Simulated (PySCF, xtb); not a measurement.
Ga(H)(F)2(HOMe) (CH5F2GaO), SMILES CO.[F][GaH][F] (of its parts, which are bonded in the computed structure), neutral, multiplicity 1.

GFN2-xTB run with xtb at its own geometry gives an orbital gap of 7.25 eV and a dipole moment of 5.77 D.

Geometry: PBE0-D3(BJ)/def2-SVP. The structure was generated by enumeration; whether it is a known compound was not checked.

**Question.** What does PBE/def2-TZVP (PySCF) give? (Estimate from the structure and the level; the computed values follow.)

**Answer.** gap 6.98 eV (levels -7.80 and -0.82 eV), dipole 3.80 D.
